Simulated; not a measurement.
Calculation: B3LYP-D3(BJ)/def2-TZVP. No frequencies were computed at this level; a stability line speaks of the orbitals, not of the geometry.

Input:
```yaml
crystal:
  periodic: [false, false, false]
  atoms:
    - { symbol: N, position_ang: [1.971469, 0.204309, 0.188593] }
    - { symbol: B, position_ang: [0.64838, -0.127663, 0.22579] }
    - { symbol: C, position_ang: [-0.682818, -0.549388, 0.185944] }
    - { symbol: N, position_ang: [-1.831086, 0.113568, -0.373078] }
    - { symbol: H, position_ang: [2.579636, -0.013181, -0.586684] }
    - { symbol: H, position_ang: [2.459376, 0.677303, 0.933612] }
    - { symbol: H, position_ang: [-0.956545, -1.520513, 0.586885] }
    - { symbol: H, position_ang: [-2.590977, 0.157535, 0.300238] }
    - { symbol: H, position_ang: [-1.597433, 1.058031, -0.657584] }
basis:
  gaussian: { orbitals: def2-tzvp }
hamiltonian:
  xc: b3lyp
  dispersion: d3bj
relax:
  max_steps: 150
```

Output:

```
WARN dft: RAYON_NUM_THREADS=2 ignored (pool sized by the plan → 2); use --threads N
Functional definition: B3LYP
879 factors; their error is unknown
mean field evaluation 1: about -4761.9346 eV, gradient 8.4e1 eV
mean field evaluation 2: about -4742.9865 eV, gradient 1.2e2 eV
mean field evaluation 4: about -4775.9919 eV, gradient 1.0e1 eV
mean field evaluation 8: about -4776.2005 eV, gradient 1.7e-1 eV
mean field evaluation 16: about -4776.1966 eV, gradient 7.8e-5 eV
mean field -4776.19663911 eV, -175.5219890648 hartree, gradient 2.1e-5 eV, S^2 0.000000; 0 other end points of the search recorded, 0 dependent functions left out
reference -4776.19687586 eV, -175.5219977652 hartree; 15, 15 occupied and 139, 139 virtual orbitals, 879 factors
relax step   1: F+E_penalty+E_count = -4776.43805556 eV  Δ(F+E_penalty+E_count) = +0.000e0 eV  max|allowed force component| = 3.903e-1 eV/Å  Δτ_max = 0.0000 Å  (29 SCF iters, accepted)
these checks for a lower state are left out or cut short: starts, cluster_reference, orbital_swaps, neighbouring_geometries, increment
879 factors; their error is unknown
mean field -4776.19653542 eV, -175.5219852542 hartree, gradient 1.8e-5 eV, S^2 0.000000; 0 other end points of the search recorded, 0 dependent functions left out
reference -4776.19677255 eV, -175.5219939687 hartree; 15, 15 occupied and 139, 139 virtual orbitals, 879 factors
relax step   2: F+E_penalty+E_count = -4776.43779840 eV  Δ(F+E_penalty+E_count) = +2.572e-4 eV  max|allowed force component| = 2.959e-1 eV/Å  Δτ_max = 0.0762 Å  (32 SCF iters, rejected (line search))
these checks for a lower state are left out or cut short: starts, cluster_reference, orbital_swaps, neighbouring_geometries, increment
879 factors; their error is unknown
mean field evaluation 32: about -4776.2056 eV, gradient 1.2e-5 eV
mean field -4776.20555789 eV, -175.5223168241 hartree, gradient 1.2e-5 eV, S^2 0.000000; 0 other end points of the search recorded, 0 dependent functions left out
reference -4776.20579490 eV, -175.5223255339 hartree; 15, 15 occupied and 139, 139 virtual orbitals, 879 factors
relax step   3: F+E_penalty+E_count = -4776.44685411 eV  Δ(F+E_penalty+E_count) = -8.799e-3 eV  max|allowed force component| = 2.014e-1 eV/Å  Δτ_max = 0.0366 Å  (33 SCF iters, accepted)
these checks for a lower state are left out or cut short: starts, cluster_reference, orbital_swaps, neighbouring_geometries, increment
879 factors; their error is unknown
mean field -4776.19841906 eV, -175.5220544771 hartree, gradient 1.9e-5 eV, S^2 0.000000; 0 other end points of the search recorded, 0 dependent functions left out
reference -4776.19865712 eV, -175.5220632256 hartree; 15, 15 occupied and 139, 139 virtual orbitals, 879 factors
relax step   4: F+E_penalty+E_count = -4776.44001611 eV  Δ(F+E_penalty+E_count) = +6.838e-3 eV  max|allowed force component| = 4.033e-1 eV/Å  Δτ_max = 0.0762 Å  (32 SCF iters, rejected (line search))
these checks for a lower state are left out or cut short: starts, cluster_reference, orbital_swaps, neighbouring_geometries, increment
879 factors; their error is unknown
mean field -4776.20816433 eV, -175.5224126088 hartree, gradient 1.1e-5 eV, S^2 0.000000; 0 other end points of the search recorded, 0 dependent functions left out
reference -4776.20840183 eV, -175.5224213369 hartree; 15, 15 occupied and 139, 139 virtual orbitals, 879 factors
relax step   5: F+E_penalty+E_count = -4776.44949939 eV  Δ(F+E_penalty+E_count) = -2.645e-3 eV  max|allowed force component| = 1.166e-1 eV/Å  Δτ_max = 0.0293 Å  (33 SCF iters, accepted)
these checks for a lower state are left out or cut short: starts, cluster_reference, orbital_swaps, neighbouring_geometries, increment
879 factors; their error is unknown
mean field -4776.20929353 eV, -175.5224541061 hartree, gradient 9.9e-6 eV, S^2 0.000000; 0 other end points of the search recorded, 0 dependent functions left out
reference -4776.20953107 eV, -175.5224628357 hartree; 15, 15 occupied and 139, 139 virtual orbitals, 879 factors
relax step   6: F+E_penalty+E_count = -4776.45046122 eV  Δ(F+E_penalty+E_count) = -9.618e-4 eV  max|allowed force component| = 3.309e-2 eV/Å  Δτ_max = 0.0152 Å  (33 SCF iters, accepted)
these checks for a lower state are left out or cut short: starts, cluster_reference, orbital_swaps, neighbouring_geometries, increment
879 factors; their error is unknown
mean field -4776.20937529 eV, -175.5224571110 hartree, gradient 1.1e-5 eV, S^2 0.000000; 0 other end points of the search recorded, 0 dependent functions left out
reference -4776.20961260 eV, -175.5224658320 hartree; 15, 15 occupied and 139, 139 virtual orbitals, 879 factors
relax step   7: F+E_penalty+E_count = -4776.45054459 eV  Δ(F+E_penalty+E_count) = -8.337e-5 eV  max|allowed force component| = 1.191e-2 eV/Å  Δτ_max = 0.0153 Å  (33 SCF iters, accepted)
these checks for a lower state are left out or cut short: starts, cluster_reference, orbital_swaps, neighbouring_geometries, increment
879 factors; their error is unknown
mean field evaluation 64: about -4776.2094 eV, gradient 1.5e-4 eV
mean field -4776.20942527 eV, -175.5224589475 hartree, gradient 1.1e-5 eV, S^2 0.000000; 0 other end points of the search recorded, 0 dependent functions left out
reference -4776.20966262 eV, -175.5224676702 hartree; 15, 15 occupied and 139, 139 virtual orbitals, 879 factors
relax step   8: F+E_penalty+E_count = -4776.45055489 eV  Δ(F+E_penalty+E_count) = -1.030e-5 eV  max|allowed force component| = 2.106e-2 eV/Å  Δτ_max = 0.0039 Å  (33 SCF iters, accepted)
these checks for a lower state are left out or cut short: starts, cluster_reference, orbital_swaps, neighbouring_geometries, increment
879 factors; their error is unknown
mean field -4776.20945193 eV, -175.5224599274 hartree, gradient 1.1e-5 eV, S^2 0.000000; 0 other end points of the search recorded, 0 dependent functions left out
reference -4776.20968927 eV, -175.5224686496 hartree; 15, 15 occupied and 139, 139 virtual orbitals, 879 factors
relax step   9: F+E_penalty+E_count = -4776.45056815 eV  Δ(F+E_penalty+E_count) = -1.326e-5 eV  max|allowed force component| = 2.205e-3 eV/Å  Δτ_max = 0.0025 Å  (34 SCF iters, accepted)
879 factors; their error is unknown
mean field evaluation 96: about -4776.2095 eV, gradient 4.9e-4 eV
mean field -4776.20945193 eV, -175.5224599274 hartree, gradient 1.1e-5 eV, S^2 0.000000; 1 other end points of the search recorded, 0 dependent functions left out
reference -4776.20968927 eV, -175.5224686496 hartree; 15, 15 occupied and 139, 139 virtual orbitals, 879 factors
Total energy: -4776.45080550 eV, -175.5313295074 hartree
Atom 0 at     1.976602     0.194081     0.193824 Å, force     0.001706     0.000091    -0.000365 eV/Å
Atom 1 at     0.647601    -0.121760     0.229689 Å, force    -0.000206     0.000263    -0.000134 eV/Å
Atom 2 at    -0.688238    -0.527815     0.192655 Å, force    -0.000595     0.002205     0.000739 eV/Å
Atom 3 at    -1.838588     0.114474    -0.364307 Å, force     0.001549    -0.001444    -0.000278 eV/Å
Atom 4 at     2.574766    -0.013764    -0.592134 Å, force     0.000434     0.000640     0.000358 eV/Å
Atom 5 at     2.461571     0.652704     0.949822 Å, force    -0.001090    -0.001010    -0.000458 eV/Å
Atom 6 at    -0.900171    -1.522134     0.578253 Å, force    -0.001726    -0.001091     0.000288 eV/Å
Atom 7 at    -2.597343     0.173913     0.304839 Å, force     0.001378    -0.000423     0.000253 eV/Å
Atom 8 at    -1.636198     1.050301    -0.688926 Å, force    -0.001451     0.000768    -0.000403 eV/Å
Dipole moment:     0.473746     0.298296     0.144993 e Å
```

Cost: around 40 core-seconds (rough).
